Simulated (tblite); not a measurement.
Species: C₂H₁₂SSi₄.
Z-matrix (Å and degrees, GFN2-xTB geometry), rows numbered from 1:
```
C 
S   1  1.8136
Si  2  2.1772  1   99.25
Si  3  2.3702  2  108.85  1    67.16
Si  4  2.3724  3   88.49  2   104.06
C   5  1.9068  4  113.06  3   121.00
Si  3  2.3529  2  106.90  1   164.68
H   1  1.0864  2  109.69  3    59.48
H   1  1.0852  2  107.13  3   178.74
H   1  1.0868  2  109.56  3   -61.82
H   3  1.4719  2  101.31  1   -62.91
H   4  1.4708  3  117.27  2   -17.65
H   4  1.4704  3  113.89  2  -137.25
H   5  1.4755  4  116.61  3  -117.75
H   6  1.0861  5  111.73  4    67.31
H   6  1.0861  5  111.67  4  -172.25
H   6  1.0862  5  110.66  4   -52.52
H   7  1.4711  3  111.91  2   138.82
H   7  1.4643  3  119.12  2    17.46
```

Computed with GFN2-xTB (tblite): harmonic, unscaled wavenumbers at the GFN2-xTB geometry, gas phase. The method is semi-empirical: single wavenumbers can be off by several per cent or more. Modes of hydrogen on silicon can be 10 to 20 % off. One conformer, not necessarily the lowest.

Harmonic wavenumbers (cm⁻¹): 31.6, 57.3, 79.2, 88.2, 123.1, 125.8, 127.6, 144.6, 182.8, 237.6, 299.9, 328.2, 356.6, 360.3, 372.4, 385.7, 402.7, 440.2, 459.1, 509.5, 536.1, 563.9, 597.4, 620.6, 648.4, 728.5, 735.9, 798.7, 814.2, 822.5, 841.8, 951.2, 957.9, 1326.3, 1371.9, 1458.2, 1463.6, 1494.3, 1495.4, 2119.4, 2127.8, 2156.9, 2165.4, 2174.3, 2221.9, 3014.3, 3018.7, 3032.8, 3033.7, 3037.5, 3051.8.

A = 1826, B = 597.9, C = 505.4 MHz; mass 179.974 u (most abundant isotopes); point group C1, symmetry number 1.

Task: Zero-point energy?

Result: ½Σν̃ = 27247 cm⁻¹ = 325.95 kJ/mol.

Task: Entropy at 500 K, 1 bar (ideal gas, RRHO, classical rotation)?

Result: Translation 184.37, rotation 135.08, vibration 313.94: S = 633.4 J/(mol K).

Task: And Cp and H(500 K) − H(0)?

Result: Cp = 283.78 J/(mol K), of which vibrations give 250.52 (their classical limit is 51 R = 424.0); H(500 K) − H(0) = 92.11 kJ/mol without the zero-point energy, 75.48 from vibrations.

Task: Blend soft modes into free rotors: weight 1/[1 + (100 cm⁻¹/ν̃)⁴] for the oscillator and the rest for a rotor with moment μB/(μ + B), μ = h/(8π²ν), B = 10⁻⁴⁴ kg m². What vibrational entropy results?

Result: 287.31 J/(mol K) in place of 313.94, which changes −T·S at 500 K by +13.32 kJ/mol.

Task: Which modes carry the vibrational entropy at 500 K?

Result: 31.6 cm⁻¹: 28.25; 57.3 cm⁻¹: 23.31; 79.2 cm⁻¹: 20.63; 88.2 cm⁻¹: 19.74; 123.1 cm⁻¹: 16.99; 125.8 cm⁻¹: 16.81 J/(mol K); the other 45 give 188.22 together.

Task: What must be added to the electronic energy to get the Gibbs energy at 500 K and 1 bar?

Result: ZPE + [H(500 K) − H(0)] − T·S = 325.95 + 92.11 − 316.70 = 101.36 kJ/mol.

Task: How do the functions run with temperature in this model?

Result: 
| T (K) | S (J/(mol K)) | Cp (J/(mol K)) | H − H(0) (kJ/mol) | G − H(0) (kJ/mol) | ln q(vib) |
| --- | --- | --- | --- | --- | --- |
| 150 | 379.2 | 142.5 | 13.28 | -43.59 | 5.35 |
| 250 | 466.0 | 199.3 | 30.52 | -85.98 | 9.71 |
| 298.15 | 503.0 | 220.7 | 40.64 | -109.31 | 11.74 |
| 400 | 573.1 | 256.6 | 65.04 | -164.20 | 15.84 |
| 600 | 687.2 | 306.0 | 121.63 | -290.66 | 23.11 |
| 900 | 821.2 | 354.8 | 221.30 | -517.77 | 32.42 |

q(vib) and H(0) count from the zero-point level.

Hindered rotation and anharmonicity are outside this model. Other conformers, if any are populated, would add a mixing term that is left out. The structure is chiral; the term R ln 2 for an equal mix with its mirror image is left out.

On an Arm Neoverse N1 with one thread, no GPU, shared host, this took 2.1 s. The figure is for the frequency step alone.
